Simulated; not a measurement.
Cm25+, configuration [Xe] 4f14 5d3 (the NIST ground configuration). Method: scalar-relativistic Kohn-Sham, BLYP, spin-polarised, spherical densities, finite nucleus; open shells are filled with parallel spins first (spin-orbit coupling, left out, can overturn this in heavy ions); Fermi nuclear charge, rms radius 5.8153 fm; computed with a radial shooting solver on a logarithmic mesh with Libxc functionals.

Radial electron density D(r) = 4 pi r^2 rho(r):

| r (bohr) | D(r) (e/bohr) | spin D(r) |
|---|---|---|
| 0.0005973 | 14.23 | -0.000154 |
| 0.0006788 | 16.85 | -0.000182 |
| 0.0007777 | 20.12 | -0.000216 |
| 0.0008839 | 23.69 | -0.000253 |
| 0.001013 | 28.10 | -0.000298 |
| 0.001151 | 32.87 | -0.000347 |
| 0.001319 | 38.66 | -0.000405 |
| 0.001511 | 45.24 | -0.000469 |
| 0.001717 | 52.18 | -0.000536 |
| 0.001967 | 60.35 | -0.000613 |
| 0.002236 | 68.75 | -0.000689 |
| 0.002562 | 78.32 | -0.000773 |
| 0.002911 | 87.79 | -0.000851 |
| 0.003336 | 98.10 | -0.000932 |
| 0.003821 | 108.3 | -0.00101 |
| 0.004343 | 117.4 | -0.00106 |
| 0.004976 | 126.1 | -0.00111 |
| 0.005656 | 132.8 | -0.00113 |
| 0.006479 | 137.9 | -0.00113 |
| 0.007364 | 140.4 | -0.00110 |
| 0.008437 | 140.4 | -0.00101 |
| 0.009666 | 137.8 | -0.000827 |
| 0.01099 | 133.6 | -0.000485 |
| 0.01259 | 128.4 | 0.000261 |
| 0.01431 | 124.4 | 0.00169 |
| 0.01639 | 122.9 | 0.00475 |
| 0.01863 | 125.7 | 0.0103 |
| 0.02134 | 134.1 | 0.0214 |
| 0.02445 | 147.6 | 0.0416 |
| 0.02779 | 163.1 | 0.0741 |
| 0.03184 | 178.8 | 0.130 |
| 0.03618 | 188.7 | 0.211 |
| 0.04146 | 190.4 | 0.335 |
| 0.04712 | 183.2 | 0.491 |
| 0.05398 | 169.1 | 0.691 |
| 0.06185 | 155.5 | 0.900 |
| 0.07029 | 150.3 | 1.06 |
| 0.08053 | 156.4 | 1.12 |
| 0.09153 | 170.1 | 1.03 |
| 0.1049 | 183.0 | 0.736 |
| 0.1192 | 183.1 | 0.359 |
| 0.1365 | 166.4 | 0.0327 |
| 0.1564 | 139.9 | 0.0313 |
| 0.1778 | 119.9 | 0.467 |
| 0.2037 | 115.0 | 1.28 |
| 0.2315 | 123.7 | 1.98 |
| 0.2652 | 133.1 | 2.12 |
| 0.3015 | 128.9 | 1.49 |
| 0.3454 | 107.6 | 0.442 |
| 0.3957 | 78.84 | -0.0386 |
| 0.4497 | 56.42 | 0.763 |
| 0.5152 | 42.40 | 2.87 |
| 0.5856 | 35.19 | 5.04 |
| 0.6709 | 28.09 | 6.22 |
| 0.7625 | 19.84 | 5.70 |
| 0.8736 | 11.10 | 3.93 |
| 1.001 | 4.817 | 2.04 |
| 1.138 | 1.701 | 0.839 |
| 1.303 | 0.4185 | 0.239 |
| 1.481 | 0.08252 | 0.0534 |
| 1.697 | 0.01016 | 0.00740 |
| 1.929 | 0.0009419 | 0.000753 |

D(r) has 4 maxima, at r = 0.00785, 0.0398, 0.112, 0.274 bohr, and minima at 0.0161, 0.0703, 0.197 bohr, inside which lie 1.83, 10.77, 30.24 electrons.

Run time: the run behind this took 0.31 s of wall time on one thread (processor not recorded).
